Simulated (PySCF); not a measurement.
C₂H₅S, doublet, at a GFN2-xTB geometry.

The PySCF input:
```python
from pyscf import gto, scf, dft

mol = gto.Mole()
mol.atom = '''
    C     1.411992    0.003199   -0.335534
    S    -0.012534   -0.279915    0.552163
    C    -1.256345    0.399249   -0.588615
    H     2.315920   -0.359744    0.109189
    H     1.446097    0.845052   -0.998910
    H    -1.063845    1.457160   -0.740541
    H    -1.203270   -0.136655   -1.531408
    H    -2.228242    0.258143   -0.128046
'''
mol.basis = 'def2-sv(p)'
mol.charge = 0
mol.spin = 1
mol.verbose = 4
mol.build()

mf = dft.UKS(mol)
mf.xc = 'r2scan'
mf = mf.density_fit(auxbasis='def2-universal-jkfit')
mf.kernel()
```

Problem. What does this run give for the number of basis functions, nuclear repulsion energy, HOMO energy, <S^2>?

Solution. 
```
Quantity                         Value
-------------------------  -----------
number of basis functions           56
nuclear repulsion energy   104.3401 Eh
HOMO energy                   -4.07 eV
<S^2>                            0.756
```

These values belong to the state on which the SCF converged, which isn't shown to be the lowest.

Problem. Roughly what does it cost on one core?

Solution. roughly 20 core-seconds.
